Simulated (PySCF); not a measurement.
**Structure from NMR data**

Molecular formula: C4H9F3N2Si. Simulated spectra:

1H NMR (500 MHz, computed): δ 6.39 (m, 1H), 5.12 (s, 1H), 2.16 (s, 3H), 0.38 (br s, 4H).

13C{1H} NMR (computed): δ 167.0 (C), 134.2 (CH), 133.0 (C), 22.1 (CH3).

PySCF calculation with PBE0/pcSseg-1 with gauge-including orbitals and geometry: GFN2-xTB; single conformer, gas phase, non-relativistic, one averaged value for each set of equivalent atoms.

References, each an isolated molecule treated in the same way: TMS for 1H, 13C.

Task: Choose the structure that fits.
A. C=C(C)[Si](N)(N)C(F)(F)F
B. C/C=N/N([SiH3])CC(F)(F)F
C. C/C(=C\C(F)(F)F)[SiH](N)N
D. CC/C(=N/[SiH2]N)C(F)(F)F

Result: C. 

The formula gives 1 degree of unsaturation (no ring in the answer). 4 carbon signals for 4 carbons: no two carbons are equivalent. Carbon types of the structure: 2 × C, 1 × CH, 1 × CH3, leaving 5 H on heteroatoms. δC 167.0: fully substituted alkene carbon. δC 134.2: alkene CH; as expected for a trigonal carbon in a double bond. δC 133.0: CF3 carbon; 3 electronegative neighbours deshield it. δC 22.1: allylic methyl carbon; aliphatic region, no heteroatom directly attached. δH 6.39: hydrogen on an alkene CH; attached to an sp2 carbon and in the plane of the double bond.

The others: C=C(C)[Si](N)(N)C(F)(F)F has carbons computed at 152.8, 138.3, 134.6, 25.8, with a different DEPT pattern; C/C=N/N([SiH3])CC(F)(F)F would give 4 signals for carbon-bound and other non-exchanging H, not 3; CC/C(=N/[SiH2]N)C(F)(F)F has carbons computed at 174.0, 125.1, 34.7, 10.5, with a different DEPT pattern.

OH/NH shifts are gas-phase values; hydrogen bonding in solution moves them, usually downfield. Splittings by 19F in the carbon and heteronuclear signals aren't shown, as no couplings were computed. Shifts are as computed. Against solution values, carbons near 30 ppm lie about +3 ppm off and those near 130 ppm about +5 ppm. Of 1211 compounds with measured shifts, 218 miss one by over three times the rms of a fit or turn the order of signals round; such compounds aren't used in these exercises. Multiplicities follow the n + 1 count of equivalent neighbours, as no J values were calculated; m marks all less simple cases, F and P coupling included.

Run times: 4 timed runs behind this (PBE0/pcSseg-1 NMR shielding; inputs of 19 atoms) took 44 to 84 s of wall time each, on one thread of Arm Neoverse N1 or Arm Neoverse V2. The hosts were shared with other jobs.
